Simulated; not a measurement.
Reactions of AlH6NSi (`N[SiH2][AlH2]`).

Calculated with an electronic-structure code (gas phase, PBE0-D4/def2-TZVP geometries, no zero-point term in ΔE). CCSD(T)/CBS is the MP2 limit (def2-TZVPP, def2-QZVPP) plus CCSD(T) − MP2 in def2-TZVPP, frozen cores. This one scheme is used for every species. Elements past krypton have def2 core potentials. For Se, Sn outer-core shells are correlated without core-valence functions, which leaves a few kJ/mol of doubt a bond. Scalar relativity is left out up to krypton. One conformer a species, not always the lowest.

(1) Order these by ΔE at CCSD(T)/CBS, lowest first. (Best estimate.)
A. `N[SiH2][AlH2]` → `[NH2][AlH2]` + `[SiH2]`
B. `N[SiH2][AlH2]` + `OC[SiH](F)F` → `F[SiH](F)C[O][AlH2]` + `N[SiH3]`
C. `N[SiH2][AlH2]` + `C=CS` → `C=CS[SiH2]N` + `[AlH3]`
D. `N[SiH2][AlH2]` + `C[SiH2]O` → `C[SiH2]O[SiH2]N` + `[AlH3]`
E. `N[SiH2][AlH2]` + ethanol → `CCO[SiH2]N` + `[AlH3]`
F. `N[SiH2][AlH2]` + `Cl[CH2][AlH][SeH]` → `[AlH2][CH2]Cl` + `N[SiH2][AlH][SeH]`
G. `N[SiH2][AlH2]` + `[CH3][SnH3]` → `[CH3][SnH2][SiH2]N` + `[AlH3]`

Largest T1 diagnostic: 0.014, for `[SiH2]`.

Results:

(1) B (-35.8 kcal/mol), D (-32.6 kcal/mol), E (-28.2 kcal/mol), C (-18.1 kcal/mol), G (-6.1 kcal/mol), F (+1.0 kcal/mol), A (+40.7 kcal/mol).

Wall times of runs on species here (3 to 14 atoms): PBE0-D4/def2-TZVPP single point (18 runs), 0.25 to 4.4 s each; CCSD(T)/def2-TZVPP single point (18 runs), 0.35 s to 12 min each. They ran on 2 to 4 threads of various AMD EPYC, Arm Neoverse and Intel Xeon processors (where recorded). Some hosts were shared, so the times are rough. The program was a development build.
